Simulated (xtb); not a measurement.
xtb input (GFN2-xTB):

```bash
xtb mol.xyz --gfn 2 --sp --chrg 0 --uhf 1
```
mol.xyz:
```
5

Si     0.07253598    -0.53002371     0.04682337
O     -0.21538063     1.00680148    -0.08995320
H     -1.13206193    -1.35482793     0.10253438
H      1.44688769    -1.03755037     0.10864936
H      0.39271559     1.75829848    -0.14708533
```

End of the output:

```
         :::::::::::::::::::::::::::::::::::::::::::::::::::::
         ::                     SUMMARY                     ::
         :::::::::::::::::::::::::::::::::::::::::::::::::::::
         :: total energy              -7.287410596569 Eh    ::
         :: gradient norm              0.090015686788 Eh/a0 ::
         :: HOMO-LUMO gap              1.997248659709 eV    ::
         ::.................................................::
         :: SCC energy                -7.342949331334 Eh    ::
         :: -> isotropic ES            0.026560902012 Eh    ::
         :: -> anisotropic ES          0.003087627275 Eh    ::
         :: -> anisotropic XC          0.002933731141 Eh    ::
         :: -> dispersion             -0.001604614860 Eh    ::
         :: repulsion energy           0.055538734765 Eh    ::
         :: add. restraining           0.000000000000 Eh    ::
         :: total charge               0.000000000000 e     ::
         :::::::::::::::::::::::::::::::::::::::::::::::::::::

           -------------------------------------------------
          |                Property Printout                |
           -------------------------------------------------

    * Orbital Energies and Occupations

         #    Occupation            Energy/Eh            Energy/eV
      -------------------------------------------------------------
         1        2.0000           -0.7352086             -20.0060
         2        2.0000           -0.6373946             -17.3444
         3        2.0000           -0.5375957             -14.6287
         4        2.0000           -0.4780162             -13.0075
         5        2.0000           -0.4704601             -12.8019
         6        2.0000           -0.4110601             -11.1855
         7        1.0000           -0.2216058              -6.0302 (HOMO)
         8                         -0.1482082              -4.0330 (LUMO)
         9                         -0.1337681              -3.6400
        10                         -0.0685496              -1.8653
        11                         -0.0553359              -1.5058
        12                          0.0447748               1.2184
        13                          0.1469611               3.9990
        14                          0.6433986              17.5078
        15                          0.6722035              18.2916
Note: The following floating-point exceptions are signalling: IEEE_DENORMAL
normal termination of xtb
        16                          0.8803112              23.9545
      -------------------------------------------------------------
                  HL-Gap            0.0733975 Eh            1.9972 eV
             Fermi-level           -0.2506200 Eh           -6.8197 eV

     #   Z          covCN         q      C6AA      α(0)
     1  14 Si       2.609     0.301   184.279    29.801
     2   8 O        1.575    -0.445    21.800     6.300
     3   1 H        0.919    -0.068     4.562     3.341
     4   1 H        0.917    -0.083     4.990     3.494
     5   1 H        0.806     0.295     0.736     1.348

 Mol. C6AA /au·bohr⁶  :        531.578396
 Mol. C8AA /au·bohr⁸  :      23039.213487
 Mol. α(0) /au        :         44.283171

Wiberg/Mayer (AO) data.
largest (>0.10) Wiberg bond orders for each atom

 ---------------------------------------------------------------------------
     #   Z sym  total        # sym  WBO       # sym  WBO       # sym  WBO
 ---------------------------------------------------------------------------
     1  14 Si   2.993 --     2 O    1.239     3 H    0.867     4 H    0.865
     2   8 O    2.224 --     1 Si   1.239     5 H    0.887
     3   1 H    0.995 --     1 Si   0.867
     4   1 H    0.993 --     1 Si   0.865
     5   1 H    0.913 --     2 O    0.887
 ---------------------------------------------------------------------------

Topologies differ in total number of bonds
Writing topology from bond orders to xtbtopo.mol

molecular dipole:
                 x           y           z       tot (Debye)
 q only:        0.361       0.167      -0.010
   full:        0.380       0.496      -0.038       1.592
molecular quadrupole (traceless):
                xx          xy          yy          xz          yz          zz
 q only:       -1.428       1.651       1.596      -0.159      -0.132      -0.168
  q+dip:       -0.065       2.695       1.160      -0.220      -0.161      -1.096
   full:       -0.683       2.933       1.695      -0.249      -0.197      -1.012

           -------------------------------------------------
          | TOTAL ENERGY               -7.287410596569 Eh   |
          | GRADIENT NORM               0.090015686788 Eh/α |
          | HOMO-LUMO GAP               1.997248659709 eV   |
           -------------------------------------------------

------------------------------------------------------------------------
------------------------------------------------------------------------
 total:
 SCF:
```
